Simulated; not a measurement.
Results of a calculation; reference values are marked as such.
Er V, configuration [Kr] 4d10 4f10.25 5s2 5p5.75 (fractional occupations, a model configuration). Level of theory: Dirac Kohn-Sham, PBE, spin-unpolarised, spherical densities, finite nucleus; open shells are shared between the two j in proportion to 2j + 1; Fermi nuclear charge, rms radius 5.2516 fm (a radial shooting solver on a logarithmic mesh with Libxc functionals).

Spin-orbit splittings of the eigenvalues, e(l+1/2) - e(l-1/2), with zeta = 2 splitting/(2l+1) and mean radii in bohr:

| shell | occ. | splitting (eV) | zeta (eV) | <r> j=l-1/2 | <r> j=l+1/2 |
|---|---|---|---|---|---|
| 2p | 6 | 916.8 | 611.2 | 0.07147 | 0.07875 |
| 3p | 6 | 192.5 | 128.3 | 0.2146 | 0.2283 |
| 3d | 10 | 42.06 | 16.83 | 0.2013 | 0.2055 |
| 4p | 6 | 43.56 | 29.04 | 0.5160 | 0.5470 |
| 4d | 10 | 7.964 | 3.186 | 0.5739 | 0.5848 |
| 4f | 10.25 | 1.216 | 0.3475 | 0.7284 | 0.7384 |
| 5p | 5.75 | 6.370 | 4.247 | 1.328 | 1.413 |
| 5d | 0 | 0.6865 | 0.2746 | 1.863 | 1.895 |
| 6p | 0 | 1.326 | 0.8840 | 3.055 | 3.191 |

Time and hardware: the run behind this took 0.24 s of wall time on one thread (processor not recorded).
